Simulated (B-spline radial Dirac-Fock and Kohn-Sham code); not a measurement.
Form factor and incoherent scattering function of Hf²⁰⁺

System: the Hf²⁰⁺ ion, 1s2 2s2 2p6 3s2 3p6 3d10 4s2 4p6 4d10 4f6.

Input file task.json (cfg lists n, l and occupation; rrms is the nuclear radius in fm):

```json
{"items": [{
  "Z": 72,
  "q": 20,
  "cfg": [[1, 0, 2], [2, 0, 2], [2, 1, 6], [3, 0, 2], [3, 1, 6], [3, 2, 10], [4, 0, 2], [4, 1, 6], [4, 2, 10], [4, 3, 6]],
  "A": 180,
  "rrms": 5.347,
  "do": ["scatter"],
  "s": [0.0, 0.04, 0.05, 0.06, 0.08, 0.1, 0.12, 0.15, 0.19, 0.24, 0.3, 0.37, 0.47, 0.58, 0.73, 0.91, 1.14, 1.43, 1.79, 2.25, 2.81, 3.52, 4.41],
  "pz": [0, 0.1, 0.2, 0.3, 0.4, 0.5, 0.6, 0.8, 1.0, 1.2, 1.4, 1.6, 1.8, 2.0, 2.5, 3.0, 4.0, 5.0, 7.0, 10.0, 15.0, 20.0, 30.0, 40.0, 60.0, 100.0],
  "hv_scatter": [5000, 10000, 17479.3, 50000, 100000, 200000, 500000, 1000000]
}]}
```

Launch: `python xray_run.py task.json out`

These are calculated numbers from a B-spline atomic structure program; the model is Dirac-Fock densities. f₀ is the Fourier transform of the spherical electron density, S the Waller-Hartree incoherent function, and s = sin θ/λ. The electron scattering factor follows from the Mott-Bethe formula f_e = 0.023934 Å⁻¹·(Z − f₀)/s².

```
s (Å⁻¹)      f₀       S  f_e (Å)
      0  52.000   0.000        –
   0.04  51.911   0.069  300.500
   0.05  51.862   0.108  192.796
   0.06  51.801   0.155  134.289
   0.08  51.647   0.274   76.113
    0.1  51.450   0.426   49.183
   0.12  51.212   0.609   34.552
   0.15  50.777   0.942   22.576
   0.19  50.060   1.485   14.546
   0.24  48.960   2.305    9.574
    0.3  47.377   3.460    6.548
   0.37  45.235   4.979    4.679
   0.47  41.794   7.326    3.273
   0.58  37.775   9.958    2.435
   0.73  32.433  13.383    1.777
   0.91  26.900  17.095    1.303
   1.14  21.719  21.266    0.926
   1.43  17.747  25.789    0.635
   1.79  14.886  30.312    0.427
   2.25  12.099  34.508    0.283
   2.81   9.111  38.043    0.191
   3.52   6.548  41.191    0.126
   4.41   5.040  43.960    0.082
```

f₀ starts at the number of electrons, 52, and has fallen to half at s ≈ 0.95 Å⁻¹. The sum of ⟨r²⟩ over the electrons is 7.522 bohr². For an ion f_e diverges as s goes to zero, because of the net charge.
